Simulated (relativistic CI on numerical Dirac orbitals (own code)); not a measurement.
The magnetic moment of free Pa⁴⁺ at 300 K

Problem. Pa⁴⁺ (5f) has the ground term 2F°, whose calculated levels (Dirac-Coulomb-Breit CI, one configuration) lie at J = 5/2: 0, J = 7/2: 5501 cm⁻¹. Find the effective moment at 300 K in LS coupling.

Working.
1. S = 1/2, L = 3. The ground level J = 5/2 has g_J = 3/2 + [S(S + 1) − L(L + 1)]/[2J(J + 1)] = 0.8571 and g_J√(J(J + 1)) = 2.54 μB.
2. kT = 208.5 cm⁻¹. Populations (2J + 1)e^(−E/kT)/Z: J = 5/2: 1.000.
3. The field also mixes neighbouring J. With F_J = [(S + L + 1)² − J²][J² − (S − L)²]/J, each level gains α_J = [F_(J+1)/(E_(J+1) − E_J) − F_J/(E_J − E_(J−1))]/[6(2J + 1)], and μ²(J) = g_J²J(J + 1) + 3kT α_J.
4. Values of μ²(J): J = 5/2: 6.429 + 0.043.
5. The thermal average gives μ_eff = 2.54 μB, or χT = μ²/8 = 0.81 cm³ K mol⁻¹.

Remark. The computed ground level holds 100 % of 2F° and has g = 0.8562, with g_s = 2.0023, relativistic corrections, against 0.8571 above. The excited levels lie far above kT, so the ground-level formula is enough. A crystal field changes the moment at low temperature.

Time and hardware: a run of the calculation behind this took 0.17 s on one thread (processor not recorded).
